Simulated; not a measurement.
Cartesian coordinates (Å):
```xyz
50

B      0.4026    -1.3976    -0.5097
N     -0.4940    -2.2490     0.4475
N     -0.4653    -0.4653    -1.3636
N      1.3654    -0.3893     0.4679
B     -1.4190    -3.2545    -0.4680
B     -1.3974    -1.3973    -2.3197
B     -1.4212    -1.4212     1.3486
B     -1.3976     0.4026    -0.5097
B      0.4131     0.4131    -2.3012
B      0.4698     0.4698     1.3635
B      2.2847     0.4588    -0.4677
N     -2.2849    -2.2849    -1.3406
N     -2.2490    -0.4940     0.4475
N     -0.4196    -0.4196     2.2730
N     -0.3893     1.3654     0.4679
N      1.3687     1.3687    -1.2997
B     -3.2545    -1.4190    -0.4680
B      0.4588     2.2847    -0.4677
N      1.4203     1.4202     2.3007
N      3.2003     1.4272     0.5168
B      2.3690     2.3689     1.4494
N      1.4273     3.2003     0.5168
H      1.2088    -2.0870    -1.1156
H      0.0680    -2.9201     0.9851
H      1.9413    -1.0632     0.9903
H     -0.6524    -3.9441    -1.1426
H     -2.1019    -3.9282     0.3108
H     -0.6639    -2.1154    -3.0011
H     -2.1154    -0.6638    -3.0011
H     -2.0533    -2.0533     2.1880
H     -2.0870     1.2088    -1.1156
H      1.2103    -0.2454    -2.9640
H     -0.2454     1.2103    -2.9640
H      3.0771    -0.2120    -1.1102
H     -2.8701    -2.8701    -1.9496
H     -2.9201     0.0680     0.9851
H     -1.0490     0.1087     2.8941
H      0.1087    -1.0490     2.8941
H     -1.0632     1.9413     0.9903
H      1.8930     1.8930    -2.0101
H     -3.9441    -0.6524    -1.1426
H     -3.9282    -2.1019     0.3108
H     -0.2120     3.0771    -1.1101
H      0.8491     1.9977     2.9374
H      1.9977     0.8490     2.9374
H      3.8523     0.8393     1.0568
H      3.8285     1.9771    -0.0879
H      3.0666     3.0666     2.1815
H      0.8393     3.8523     1.0568
H      1.9772     3.8284    -0.0879
```
Charge 0, spin multiplicity 1.

Problem. What LUMO, dipole moment, total energy, vertical ionisation energy (Delta-SCF) and HOMO–LUMO gap does the program with PBE-D3(BJ)/def2-SVP give?

Solution. 
| Quantity | Value |
|---|---|
| LUMO | -2.04 eV |
| dipole moment | 24.48 D |
| total energy | -891.4482 Ha |
| vertical ionisation energy (Delta-SCF) | 6.49 eV |
| HOMO–LUMO gap | 1.99 eV |
